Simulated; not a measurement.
Reactions of `[SiH3][Si]1(P)CC1`.

Calculated with an electronic-structure code (gas phase, PBE0-D4/def2-TZVP geometries, no zero-point term in ΔE). CCSD(T)/CBS adds triple-zeta CCSD(T) − MP2 to the extrapolated MP2 energy (def2 sets, frozen cores). This one scheme is used for every species, atoms too. For atomizations the MP2-based limit and the directly extrapolated one differ by several kJ/mol either way, and by 10 to 25 for some Ge, Se and Sn compounds, so smaller differences from it don't rank the levels. DFT in def2-TZVPP. B3LYP here is the variant with VWN-RPA as its local correlation; programs differ in this. No spin–orbit coupling; open shells (•) take unrestricted orbitals. Spin–orbit coupling would lower the free atoms: a little for C, Si. For Br outer-core shells are correlated without core-valence functions, so the limit isn't a true one: a few kJ/mol of doubt a bond, and 10 to 20 or more in all where bonds break to atoms. Scalar relativity is left out up to krypton. Each species was taken in one conformer, which may not be the lowest.

```csv
reaction,CCSD/CBS(def2) (kJ/mol),B3LYP-D4 (kJ/mol),PBE0-D4 (kJ/mol),ωB97X-V (kJ/mol)
`[SiH3][Si]1(P)CC1` + `NC[SiH3]` → `[SiH3]CN[SiH3]` + `P[SiH]1CC1`,-38,-36,-23,-36
`[SiH3][Si]1(P)CC1` + `NC(F)S` → `FC(S)NP` + `[SiH3][SiH]1CC1`,37,38,48,35
`[SiH3][Si]1(P)CC1` + `OCS` → `OCSP` + `[SiH3][SiH]1CC1`,9,5,9,7
`[SiH3][Si]1(P)CC1` + `C=CBr` → `C=C([SiH3])Br` + `P[SiH]1CC1`,2,6,14,5
`[SiH3][Si]1(P)CC1` + `CCS` → `CCSP` + `[SiH3][SiH]1CC1`,16,16,20,17
`[SiH3][Si]1(P)CC1` → 2 C• + 9 H• + P• + 2 Si•,4592,4666,4669,4705
`[SiH3][Si]1(P)CC1` + `N1[SiH2]P1` → `[SiH3]N1[SiH2]P1` + `P[SiH]1CC1`,-68,-65,-50,-63
`[SiH3][Si]1(P)CC1` + H₂ → `[SiH3][SiH]1CC1` + PH₃,0,5,11,1
`[SiH3][Si]1(P)CC1` + H₂ → `P[SiH]1CC1` + SiH₄,-17,-11,-3,-15
`[SiH3][Si]1(P)CC1` + NH₃ → `N[Si]1([SiH3])CC1` + PH₃,-16,-15,-5,-17
```

Q: Give the CCSD(T)/CBS values in the same order. (An estimate is asked.)

A: Computed: -35, 40, 8, 3, 17, 4655, -64, 7, -10, -11 kJ/mol.

Largest T1 diagnostic: 0.015, for `N1[SiH2]P1`.

Wall times of runs on species here (2 to 14 atoms): PBE0-D4/def2-TZVPP single point (20 runs), 0.05 to 7 s each; B3LYP-D4/def2-TZVPP single point (20 runs), 0.1 to 11 s each; wB97X-V/def2-TZVPP single point (20 runs), 0.15 to 16 s each; PBE0-D4/def2-TZVP relaxation (20 runs), 0.15 to 88 s each; CCSD(T)/def2-TZVPP single point (20 runs), 0.1 s to 16 min each; PBE0-D4/def2-TZVP vibrational analysis (18 runs), 0.15 s to 4.8 min each. They ran on 2 to 4 threads of various AMD EPYC, Arm Neoverse and Intel Xeon processors (where recorded). Some hosts were shared, and the program was a development build.
